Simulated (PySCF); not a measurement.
This PySCF input asks for the NMR shieldings of SMILES C=C(C)[Si@@H](Cl)[SiH2][GeH3], C$_{3}$H$_{11}$ClGeSi$_{2}$; the geometry comes from GFN2-xTB.

```python
import basis_set_exchange as bse
import numpy as np
from pyscf import gto, dft
from pyscf.prop import nmr

atoms = """
C    -2.429843   -0.544683   -0.764431
C    -1.490543   -0.143152    0.082250
C    -1.370839    1.295360    0.486177
Si   -0.189898   -1.316608    0.805326
Cl   -0.835869   -3.232549    0.584322
Si    1.883756   -1.086310   -0.228906
Ge    2.229430    1.047021   -1.128478
H    -3.154573    0.136539   -1.185185
H    -2.522504   -1.574594   -1.065733
H    -1.419302    1.389317    1.569730
H    -2.164679    1.895565    0.046823
H    -0.408903    1.699887    0.163380
H    -0.168019   -1.086582    2.258751
H     2.084683   -2.059663   -1.309053
H     2.971287   -1.338099    0.726914
H     2.266557    2.170699   -0.129324
H     1.196871    1.518654   -2.113089
H     3.513629    1.235512   -1.882006
"""
names = dict.fromkeys(["C", "Si", "Cl", "Ge", "H"], "pcSseg-1")
basis = {el: gto.basis.parse(bse.get_basis(n, elements=[el], fmt="nwchem")) for el, n in names.items()}
mol = gto.M(atom=atoms, basis=basis, charge=0, verbose=0)
mf = dft.RKS(mol, xc="PBE0")
mf.grids.level = 2
mf.grids.alignment = dft.numint.BLKSIZE   # the property module wants whole blocks of grid points
mf.conv_tol = 1e-9
mf.kernel()

calc = nmr.RKS(mf)   # GIAO
C = mf.mo_coeff
Co = C[:, mf.mo_occ > 0]
resp = mf.gen_response(singlet=True, hermi=2)
def vind(x):   # induced exchange potential for any number of trial vectors
    d = np.einsum("pi,xij,qj->xpq", C, 2 * x.reshape(-1, C.shape[1], Co.shape[1]), Co, optimize=True)
    return np.einsum("xpq,pi,qj->xij", resp(d - d.transpose(0, 2, 1)), C, Co, optimize=True).ravel()
mo1, _ = nmr.rhf.solve_mo1(calc, with_cphf=vind)
sigma = calc.kernel(mo1)
for i, s in enumerate(sigma):   # ppm
    w = np.linalg.eigvalsh((s + s.T) / 2)
    print("%2d %-2s iso %8.1f  s11 %8.1f  s22 %8.1f  s33 %8.1f" % (i, mol.atom_pure_symbol(i), w.mean(), *w))
```

**Question.** What are the results?

**Answer.** 
```
 0 C  iso     49.4  s11    -66.9  s22     59.9  s33    155.2
 1 C  iso     36.7  s11    -74.7  s22     17.9  s33    167.0
 2 C  iso    160.9  s11    148.1  s22    150.4  s33    184.2
 3 Si iso    359.1  s11    309.7  s22    352.8  s33    414.8
 4 Cl iso    995.6  s11    926.5  s22   1015.2  s33   1045.1
 5 Si iso    466.4  s11    443.9  s22    470.1  s33    485.0
 6 Ge iso   1704.8  s11   1677.9  s22   1698.5  s33   1737.9
 7 H  iso     25.4  s11     22.0  s22     25.0  s33     29.2
 8 H  iso     25.8  s11     22.4  s22     24.0  s33     30.9
 9 H  iso     29.8  s11     26.1  s22     28.0  s33     35.2
10 H  iso     29.6  s11     26.0  s22     27.6  s33     35.2
11 H  iso     29.8  s11     23.7  s22     29.5  s33     36.3
12 H  iso     26.1  s11     22.2  s22     25.3  s33     30.8
13 H  iso     28.2  s11     23.8  s22     26.8  s33     34.0
14 H  iso     28.0  s11     23.7  s22     26.1  s33     34.3
15 H  iso     28.6  s11     21.8  s22     23.8  s33     40.1
16 H  iso     28.6  s11     21.4  s22     24.5  s33     39.9
17 H  iso     28.4  s11     21.5  s22     22.2  s33     41.6
```

These numbers come from an equivalent density-fitted implementation of the same equations, which agrees with the script to about 0.01 ppm for H and up to a few tenths of a ppm for heavy atoms, so last digits may differ.

Relativistic effects, spin–orbit coupling among them, are left out; they matter for Ge and for the light atoms bonded to it.

Size and cost of the density-fitted run: 219 basis functions, 89 s wall time on 1 thread of an Arm Neoverse N1, shared host; peak memory 0.94 GiB.
